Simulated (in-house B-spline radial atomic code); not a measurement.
## Binding energies in Bk V (Bk4+)

NIST's tabulated ground configuration is [Rn] 5f7; each binding energy is the energy of the ion with one electron taken from that subshell, relaxed, less that of the parent. All numbers are computed (Dirac-Hartree-Fock, average of configuration; Fermi nucleus of rms radius 5.81532 fm) with a radial B-spline atomic code at the basis-set limit, not measured. Energies include first-order Breit, QED and recoil terms.

| subshell | X-ray name | binding energy (eV) | -ε (eV) | relaxation (eV) |
| --- | --- | --- | --- | --- |
| 1s | K | 131603 | 132601.0 | 109.4 |
| 2s | L1 | 25321 | 25513.3 | 65.3 |
| 3s | M1 | 6609.1 | 6673.8 | 37.2 |
| 3p1/2 | M2 | 6202.7 | 6268.5 | 39.0 |
| 3p3/2 | M3 | 5040.3 | 5089.2 | 35.0 |
| 3d3/2 | M4 | 4410.3 | 4459.2 | 38.9 |
| 3d5/2 | M5 | 4184.6 | 4229.2 | 37.6 |
| 4p1/2 | N2 | 1623.3 | 1647.6 | 17.8 |
| 4p3/2 | N3 | 1309.5 | 1328.1 | 15.7 |
| 4d3/2 | N4 | 1014.5 | 1032.2 | 16.1 |
| 4d5/2 | N5 | 957.9 | 974.3 | 15.5 |
| 5s | O1 | 459.5 | 468.3 | 7.1 |
| 5p1/2 | O2 | 382.2 | 390.3 | 6.8 |
| 5p3/2 | O3 | 304.3 | 310.4 | 5.6 |
| 5d3/2 | O4 | 188 | 193.0 | 4.9 |
| 5d5/2 | O5 | 176.2 | 180.8 | 4.5 |
| 6s | P1 | 107.1 | 108.7 | 1.2 |
| 6p1/2 | P2 | 80.93 | 82.26 | 1.07 |
| 6p3/2 | P3 | 66.31 | 67.08 | 0.70 |
| 5f | - | 52.86 | 55.18 | 2.47 |

Relaxation = -ε minus the binding energy without Breit, QED and recoil terms.

Emission lines follow as differences of binding energies, with λ = 12398.42 eV·Å / E:

```
 line       holes  energy (eV)  wavelength (Å)
 K-M3  1s → 3p3/2     126563.0        0.097962
L1-M3  2s → 3p3/2      20280.7         0.61134
```

(1) What does it cost to remove both a 5p3/2 and a 5d3/2 electron?

(2) What does it cost to remove both a 3p1/2 and a 5d3/2 electron?

Results:

(1) 514.35 eV, which is 22.08 eV more than the two single binding energies together.

(2) 6416.4 eV, which is 25.61 eV more than the two single binding energies together.

Timing: 39 timed runs behind this needed 1.6 to 2.1 s of wall time each (median 1.8 s), on one thread (processor not recorded).
